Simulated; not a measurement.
Species: C9H9N, SMILES `Cn1ccc2ccccc21` (charge 0, multiplicity 1).

Give a relaxed geometry from the program with PBE0-D3(BJ)/def2-SVP.

the end point of this relaxation (outside a Z-matrix the atoms follow the SMILES, hydrogens last).
Z-matrix (Å, degrees):
```
C
N 1 1.3740
C 2 1.3764 1 108.51
C 3 1.3708 2 110.33 1 0.00
H 4 1.0876 3 126.11 2 -180.00
H 3 1.0892 4 129.74 5 0.00
C 1 1.3990 2 129.86 3 -180.00
C 7 1.3885 1 117.47 2 180.00
H 7 1.0922 8 120.98 1 -180.00
H 8 1.0925 7 119.36 9 0.00
C 8 1.4082 10 119.39 7 -180.00
C 11 1.3873 8 121.13 10 180.00
H 11 1.0925 12 119.67 1 180.00
H 12 1.0928 11 120.62 13 0.00
C 12 1.4043 14 120.30 11 180.00
C 2 1.4355 1 125.12 7 0.00
H 16 1.0974 2 109.31 1 -180.00
H 16 1.1022 17 108.30 2 -121.37
H 16 1.1022 17 108.30 18 -117.25
```
